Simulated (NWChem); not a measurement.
System: CH₃BO; SMILES of its parts B.[C-]#[O+]

Input file for NWChem:

```
start job
memory heap 200 mb stack 900 mb global 1100 mb
geometry units angstroms noautosym nocenter noautoz
  B      0.000000     0.000000    -1.333646
  H     -0.258965    -1.152049    -1.641191
  H     -0.868221     0.800295    -1.641191
  H      1.127186     0.351754    -1.641191
  O      0.000000     0.000000     1.317546
  C      0.000000     0.000000     0.185630
end
basis spherical
  * library cc-pvtz
end
dft
  xc hfexch
  iterations 150
end
property
  efieldgrad
end
task dft property
```

Coordinates come from a PBE0/def2-SVP optimisation.

Vzz is the largest principal value of the second derivative of the potential at the nucleus (NWChem prints the opposite sign); η is the asymmetry. Non-relativistic.

Atoms are numbered as in the input.

### Question
What results follow from this input? (Hartree-Fock/cc-pVTZ.) Quantities: Vzz B1 (a.u.); η B1; Vzz O5 (a.u.); η O5.

### Answer
The vzz B1 (a.u.) comes out as 0.186. The η B1 comes out as 0.00 and the vzz O5 (a.u.) is -0.380. The η O5 is 0.00.
